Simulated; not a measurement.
Values are calculated unless marked as measured or tabulated.
All-electron atom: Am19+ in [Xe] 4f14 5d8. Code: a radial shooting solver on a logarithmic mesh with Libxc functionals. Model: scalar-relativistic Kohn-Sham, BLYP, spin-polarised, spherical densities, finite nucleus; open shells are filled with parallel spins first (spin-orbit coupling, left out, can overturn this in heavy ions); Fermi nuclear charge, rms radius 5.9048 fm.

Unscreened Slater integrals over Kohn-Sham orbitals (hartree). They are taken over the spin-up orbitals. Empty in this configuration: 6s.

integral      value
F0(5d,5d)    1.1828
F2(5d,5d)   0.63152
F4(5d,5d)   0.43540
F0(5d,5p)    1.2431
F2(5d,5p)   0.65862
G1(5d,5p)   0.82646
G3(5d,5p)   0.52595
F0(5d,5s)    1.2934
G2(5d,5s)   0.59069
F0(5d,6s)   0.91421
G2(5d,6s)   0.15769
F0(5p,5p)    1.3176
F2(5p,5p)   0.71266
F0(5p,5s)    1.3817
G1(5p,5s)   0.91579
F0(5p,6s)   0.93709
G1(5p,6s)  0.098647
F0(5s,5s)    1.4613
F0(5s,6s)   0.95685
G0(5s,6s)  0.062667
F0(6s,6s)   0.79790

Derived for the open shells (J is the average intra-shell exchange parameter used in DFT+U). 5d: Racah B = F2/49 - 5 F4/441 = 0.007952 hartree, C = 35 F4/441 = 0.03456 hartree, C/B = 4.35, F4/F2 = 0.689, J = (F2 + F4)/14 = 0.07621 hartree.

Run time: the calculation behind this took 0.39 s of wall time on one thread (processor not recorded).
